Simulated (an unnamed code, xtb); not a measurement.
# Two isomers of C5H4BrF

We compare I, `F[C@@H]1C=CC=C1Br`, a singlet, with II, `FC1=CC=C(Br)C1`, a singlet. Both are isolated molecules in the gas phase, relaxed with B3LYP/def2-SVP.

Energies in hartree; the thermal terms are from GFN2-xTB frequencies at re-optimised GFN2-xTB minima (ideal gas, soft modes damped towards free rotors, one conformer each, 298.15 K, 1 atm) and include the zero-point energy:

|  | I | II |
| --- | --- | --- |
| E, CCSD(T)/def2-SVP | −2864.063857 | −2864.072928 |
| E, MP2/def2-SVP | −2863.988839 | −2863.999744 |
| E, MP2/def2-TZVPP | −2864.890065 | −2864.898883 |
| zero-point energy | 0.072938 | 0.073013 |
| H(298 K) − E | 0.080270 | 0.080369 |
| G(298 K) − E | 0.041066 | 0.041293 |

Correct the CCSD(T) difference for the basis set by the MP2 change, then work out ΔE, ΔE₀, ΔH and ΔG for I → II in kJ/mol (1 Eh = 2625.50 kJ/mol) and the equilibrium ratio [II]/[I].

1. Differences II − I: CCSD(T) −0.009071, MP2 in the small set −0.010905, MP2 in the large set −0.008818 Eh.
2. ΔE = −0.009071 + (−0.008818 − (−0.010905)) = −0.006984 Eh = −18.34 kJ/mol.
3. ΔE₀ = ΔE + ΔZPE = −0.006984 + (+0.000075) Eh = −18.14 kJ/mol.
4. ΔH = ΔE + (+0.000099) Eh = −18.08 kJ/mol.
5. ΔG = ΔE + (+0.000227) Eh = −17.74 kJ/mol, so ΔS = (ΔH − ΔG)/T = −1.1 J/(mol K).
6. kT = 0.9442 mEh, so K = [II]/[I] = exp(−ΔG/kT) = exp(+7.16) ≈ 1.3 × 10^3.

Structure II is favoured at this temperature. An error of 4 kJ/mol in ΔG would change K by a factor of 5. Mirror images and further conformers aren't counted.

As drawn, both hold the same kinds of bond in the same numbers.

Other levels gave ΔE = −39.7 (GFN2-xTB); −41.9 (HF/STO-3G, GFN2-xTB geometries); −35.5 (r2SCAN-D4/def2-SVP, GFN2-xTB geometries); −30.4 (B3LYP/def2-SVP); −18.9 (HF/def2-SVP); −28.6 (MP2/def2-SVP); −23.8 (CCSD(T)/def2-SVP) kJ/mol. The correlated steps freeze 15 core orbitals; the filled d shell of Br is correlated, in a basis made for valence electrons. Programs: unnamed code, xtb 6.7.1.

Wall times with 11 atoms in the input: unnamed code (10 runs), 0.18 to 26 s each. They ran on 4 threads of Arm Neoverse V2. Each time covers all that its run computed. The hosts were shared with other jobs. The unnamed code was a development build.
